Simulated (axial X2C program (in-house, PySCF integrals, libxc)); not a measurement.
# Spin–orbit effects down a group: molecules with At (ions), MP2

Computed with an axial X2C code built on PySCF integrals, spin-free (one-electron X2C) or two-component (2c: spin–orbit coupling with atomic mean-field Coulomb and Gaunt terms, which also bring small scalar terms), in Dyall basis sets with cores contracted in-house; open shells are unrestricted.

Basis sets: At dyall-cv3z, Be dyall-cv3z, Ca dyall-cv3z, Mg dyall-cv3z. Frozen shells (counts by l): BeAt⁺ At 5s4p3d1f, Be 1s, 8 electrons correlated; MgAt⁺ At 5s4p3d1f, Mg 2s1p, 8 electrons correlated; CaAt⁺ At 5s4p3d1f, Ca 3s2p, 8 electrons correlated. Where the outer core of a metal is frozen, bonds come out longer and ionisation energies lower.

```json
{"molecule": "BeAt⁺", "spin-free state": "M_S = 0, Λ = 0", "Re (Å)": "2.161", "ωe (cm⁻¹)": "704.0", "De (eV)": "3.27", "2c state": "Ω = 0", "Re 2c (Å)": "2.199", "ωe 2c (cm⁻¹)": "631.1", "De 2c (eV)": "2.65"}
{"molecule": "MgAt⁺", "spin-free state": "M_S = 0, Λ = 0", "Re (Å)": "2.550", "ωe (cm⁻¹)": "356.6", "De (eV)": "2.15", "2c state": "Ω = 0", "Re 2c (Å)": "2.599", "ωe 2c (cm⁻¹)": "316.9", "De 2c (eV)": "1.57"}
{"molecule": "CaAt⁺", "spin-free state": "M_S = 0, Λ = 0", "Re (Å)": "2.842", "ωe (cm⁻¹)": "260.2", "De (eV)": "2.74", "2c state": "Ω = 0", "Re 2c (Å)": "2.865", "ωe 2c (cm⁻¹)": "247.1", "De 2c (eV)": "2.02"}
```

Fragments in 2c: At + Be+, At + Mg+, At + Ca+. Each entry is the lowest single determinant of a limited PBE0 search at one distance. De goes to single-determinant-based atoms at the same level (for ions the charge split of lowest energy) and is withheld (n/a) where an atom does not fit its ground term or J level. Main or longest-lived isotopes.

Run times: 6 timed runs behind this (inputs of 2 atoms) took 4.2 to 12 s of wall time each (median 7.2 s), on one thread of Arm Neoverse V1 or Arm Neoverse V2. The hosts were shared, so the times are rough.
